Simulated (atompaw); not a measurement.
**Cutoff test, Si, PAW (atompaw)**

* Element: Si
* Generator: atompaw 4.2.0.5
* Type: PAW
* Functional: LDA (PW92)
* Relativity: scalar-relativistic
* Frozen core: [Ne]
* Valence charge: 4
* Reference configuration: 3s2 3p1 (charge +1)
* Partial waves: 3s (bound): rc 2.10 bohr; 3s channel at 1.2 Ry: rc 2.50 bohr; 3p (bound): rc 2.50 bohr; 3p channel at -0.15 Ry: rc 2.50 bohr; 3d channel at 0.45 Ry: rc 2.10 bohr; 3d channel at 1.55 Ry: rc 2.10 bohr
* Local potential: troulliermartins scheme with l = 3 at 0 Ry, radius 2.25 bohr
* Core correction: smooth core density matched at 1.95 bohr
* Augmentation charge: sinc compensation charge, radius 2.00 bohr; PAW radius 2.50 bohr; waves and projectors: custom rrkj gramschmidtortho

The pseudo-atom Hamiltonian at the reference potential is diagonalised in spherical Bessel functions j_l(qr) that vanish at 20 bohr, with q² up to the cutoff. All-electron valence levels (Ry): 3s -1.4040, 3p -0.8634.

Question: How do the lowest levels (Ry) of each channel move with the cutoff, and are there ghosts?

Answer:

```json
{"cutoff (Ry)": "8", "s #1": "-1.4038", "p #1": "-0.8596", "p #2": "-0.2095", "d #1": "-0.2552", "f #1": "-0.0522", "f #2": "0.0448", "Σ f·Δε (mRy)": "4.2"}
{"cutoff (Ry)": "10", "s #1": "-1.4038", "p #1": "-0.8625", "p #2": "-0.2100", "d #1": "-0.2607", "f #1": "-0.0522", "f #2": "0.0448", "Σ f·Δε (mRy)": "1.3"}
{"cutoff (Ry)": "12", "s #1": "-1.4039", "p #1": "-0.8632", "p #2": "-0.2102", "d #1": "-0.2643", "f #1": "-0.0522", "f #2": "0.0448", "Σ f·Δε (mRy)": "0.4"}
{"cutoff (Ry)": "15", "s #1": "-1.4039", "p #1": "-0.8633", "p #2": "-0.2102", "d #1": "-0.2664", "f #1": "-0.0522", "f #2": "0.0448", "Σ f·Δε (mRy)": "0.2"}
{"cutoff (Ry)": "18", "s #1": "-1.4040", "p #1": "-0.8633", "p #2": "-0.2102", "d #1": "-0.2676", "f #1": "-0.0522", "f #2": "0.0448", "Σ f·Δε (mRy)": "0.1"}
{"cutoff (Ry)": "400", "s #1": "-1.4040", "p #1": "-0.8634", "p #2": "-0.2102", "d #1": "-0.2679", "f #1": "-0.0522", "f #2": "0.0448", "Σ f·Δε (mRy)": "0.0"}
```

Result: no extra level below or beside the all-electron valence levels (s, p, d, f tested); 10 mRy is reached at 8 Ry and 1 mRy at 12 Ry.

The atompaw run behind this took 1.7 s of wall time on one thread (processor not recorded).
